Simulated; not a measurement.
Results of a calculation; reference values are marked as such.
Spin polarisation of the 7p4 shell in neutral livermorium. Start: [Rn] 5f14 6d10 7s2 7p(up 2, down 2); electrons of 7p are moved from spin down to spin up, other shells keep equal spins. Code: a radial shooting solver on a logarithmic mesh with Libxc functionals. Model: non-relativistic Kohn-Sham, PBE, spin-polarised, spherical densities, point nucleus.

| moment (Bohr magnetons) | E - E(0) (eV) | e(7p up) (eV) | e(7p down) (eV) | 7s down minus up (eV) | 6d down minus up (eV) | 6p down minus up (eV) |
|---|---|---|---|---|---|---|
| 0 | 0.000 | -5.472 | -5.472 | 0.000 | 0.000 | 0.000 |
| 0.5 | -0.032 | -5.596 | -5.338 | 0.248 | 0.039 | 0.020 |
| 1 | -0.129 | -5.708 | -5.191 | 0.498 | 0.079 | 0.039 |
| 1.5 | -0.291 | -5.810 | -5.032 | 0.749 | 0.119 | 0.059 |
| 2 | -0.518 | -5.901 | -4.860 | 1.001 | 0.159 | 0.078 |

At moment 2 the spin-polarisation energy is -0.518 eV and the 7p exchange splitting 1.041 eV, that is 0.521 eV per Bohr magneton; E = -I m^2/4 would give I = 0.518 eV.

Time and hardware: 5 timed runs behind this took 0.16 s of wall time each, on one thread (processor not recorded).
